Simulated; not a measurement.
The numbers below are computed, except where a source is named.
The rubidium ion Rb9+, configuration [Ar] 3d10. Code: a radial shooting solver on a logarithmic mesh with Libxc functionals. Model: scalar-relativistic Kohn-Sham, RPBE, spin-unpolarised, spherical densities, point nucleus.

Unscreened Slater integrals over Kohn-Sham orbitals (cm^-1).

integral     value
F0(3d,3d)   391480
F2(3d,3d)   190680
F4(3d,3d)   120650
F0(3d,3p)   386050
F2(3d,3p)   186700
G1(3d,3p)   222590
G3(3d,3p)   139680
F0(3d,3s)   388050
G2(3d,3s)   169910
F0(3d,2p)   522850
F2(3d,2p)   122870
G1(3d,2p)   100470
G3(3d,2p)    57355
F0(3p,3p)   385150
F2(3p,3p)   193890
F0(3p,3s)   386900
G1(3p,3s)   255920
F0(3p,2p)   519280
F2(3p,2p)   110980
G0(3p,2p)    42997
G2(3p,2p)    45892
F0(3s,3s)   389140
F0(3s,2p)   516080
G1(3s,2p)    44494
F0(2p,2p)  1291900
F2(2p,2p)   611290

Timing: the run behind this took 0.07 s of wall time on one thread (processor not recorded).
